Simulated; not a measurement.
Species: neutral neptunium. Configuration: [Rn] 5f5 7s2 (not the ground configuration).

Calculated with a radial shooting solver on a logarithmic mesh with Libxc functionals: scalar-relativistic Kohn-Sham, PBE, spin-unpolarised, spherical densities, point nucleus.

Energy parts (hartree):
total: -28767.3619
kinetic: 34041.2466
electron-nucleus: -73023.2180
Hartree: 10695.9876
exchange-correlation: -481.3781

Orbitals (lengths in bohr, moments of r in powers of bohr; r(max) is where P^2 peaks):
orbital  occ.  eigenvalue (hartree)    r(max)
1s          2             -4381.490  0.007952
2s          2             -822.5240   0.04745
2p          6             -680.1482   0.04071
3s          2             -208.3274    0.1344
3p          6             -168.9363    0.1376
3d         10             -135.4785    0.1125
4s          2             -53.35602    0.2992
4p          6             -40.50323    0.3205
4d         10             -27.80937    0.3235
4f         14             -14.42530    0.2805
5s          2             -11.82522    0.6203
5p          6              -7.83584    0.6902
5d         10              -3.70105    0.7793
5f          5              -0.05130     1.031
6s          2              -1.73438     1.323
6p          6              -0.80372     1.593
7s          2              -0.14087     3.544

The highest occupied level is 5f at -1.396 eV. Summed over all electrons, <r^2> = 100.3 bohr^2, which gives a Langevin (diamagnetic) susceptibility term of -79.5 x 10^-6 cm^3/mol.

Timing: the run behind this took 0.23 s on one thread (processor not recorded).
